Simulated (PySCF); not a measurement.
Compound: C6H3Cl.
Atom-mapped SMILES: `[CH:1]#[C:2][CH:3]=[C:4]=[C:5]=[CH:6][Cl:7]` (hydrogens: H8 on C1; H9 on C3; H10 on C6)

The calculation used PySCF, PBE0-D3(BJ)/def2-SVP geometry optimisation, gas phase.

Question: What internal coordinates does the optimisation give?

Answer: 
```tsv
bond	length (Å)	order
C1≡C2	1.215	triple
C2–C3	1.416	single
C3=C4	1.332	double
C4=C5	1.266	double
C5=C6	1.321	double
C6–Cl7	1.722	single
C1–H8	1.074	single
C3–H9	1.099	single
C6–H10	1.094	single
```

Orders are formal, as drawn. A selection of angles:
```tsv
angle	degrees
C2–C1–H8	179.7
C1–C2–C3	178.6
C2–C3–C4	124.1
C2–C3–H9	117.5
C4–C3–H9	118.4
C3–C4–C5	179.1
C4–C5–C6	178.6
C5–C6–Cl7	123.2
C5–C6–H10	122.7
Cl7–C6–H10	114.1
```

The C–C distances run from 1.215 Å (C1≡C2, drawn triple) to 1.416 Å (C2–C3, drawn single), a spread of 0.201 Å. The 7 heavy atoms lie in one plane (0.000 Å rms).

Point group: Cs (tolerance 0.08 Å). No PBE0-D3(BJ)/def2-SVP frequencies stand behind this structure, so it isn't proved a minimum.

Cost: the PBE0-D3(BJ)/def2-SVP geometry optimisation behind this (10 atoms in its input) took 20 s on one thread of Arm Neoverse V2, with a peak memory of 0.58 GiB. The host was shared with other jobs.
